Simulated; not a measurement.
Ne3+, configuration [He] 2s2 2p3.

All-electron calculation, non-relativistic Kohn-Sham, PBE, spin-unpolarised, spherical densities, point nucleus. Program: a radial shooting solver on a logarithmic mesh with Libxc functionals.

Energy parts (Ry):
part                      energy
total                 -247.94219
kinetic                247.53899
electron-nucleus      -561.44972
Hartree                 86.60320
exchange-correlation   -20.63466

Orbitals (lengths in bohr, moments of r in powers of bohr):
orbital  occ.  eigenvalue (Ry)     <r^4>
1s          2        -67.13377  0.002945
2s          2         -7.58282     1.024
2p          3         -5.92012     1.069

The highest occupied level is 2p at -80.547 eV. The density falls to 0.001 e/bohr^3 at r = 2.18 bohr.

The calculation behind this took 0.06 s (wall time) on one thread (processor not recorded).
